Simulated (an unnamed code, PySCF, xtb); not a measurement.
Breaking a bond: SiC, singlet (an excited spin state: the ground state is a triplet).

Levels: RKS-PBE0 = restricted PBE0/cc-pVDZ run with the unnamed code; RKS-B3LYP/3-21G = restricted B3LYP/3-21G (PySCF); GFN1-xTB (xtb).

Energies are in kcal/mol, each relative to the lowest point of its own curve between 1.46 and 2.03 Å, where full CI is lowest.

| R / Å | RKS-PBE0 | RKS-B3LYP/3-21G | GFN1-xTB |
|---|---|---|---|
| 1.35 | 66.1 | 78.5 | 98.3 |
| 1.46 | 21.9 | 29.3 | 28.2 |
| 1.56 | 4.1 | 7.8 | 3.8 |
| 1.63 | 0.0 | 1.4 | 0.0 |
| 1.70 | 0.5 | 0.0 | 2.9 |
| 1.78 | 2.2 | 2.6 | 11.5 |
| 1.83 | 2.8 | 5.9 | 18.7 |
| 1.90 | 3.6 | 11.8 | 30.1 |
| 1.96 | 5.6 | 17.7 | 40.1 |
| 2.03 | 9.3 | 25.1 | 49.2 |
| 2.13 | 16.2 | 36.0 | 60.4 |
| 2.25 | 26.1 | 48.8 | 74.9 |
| 2.37 | 36.7 | 60.8 | 89.7 |
| 2.55 | 52.8 | 76.6 | 111.0 |
| 2.74 | 68.9 | 90.6 | 131.0 |
| 3.02 | 89.8 | 106.7 | 155.3 |
| 3.29 | 106.5 | 118.1 | — |

At the longest distance, 3.29 Å, RKS-B3LYP/3-21G lies highest above its minimum (118.1 kcal/mol) and RKS-PBE0 lowest (106.5 kcal/mol). The columns need not describe the same singlet state: RKS-PBE0 takes the lowest restricted state its search finds at each distance, and its shoulder between 1.78 and 1.90 Å points to a change of orbital occupation that the smooth RKS-B3LYP/3-21G curve doesn't show.

Dashes: no converged value, or the column stops at the first point that the program doubted or that broke a chosen test of continuity, which isn't proof of a fault.

The scan ran from 1.35 to 6.35 Å; beyond the distances shown full CI changes its symmetry label. The restricted form behind RKS-PBE0, RKS-B3LYP/3-21G keeps the bonding electrons paired and can't separate into open-shell fragments.
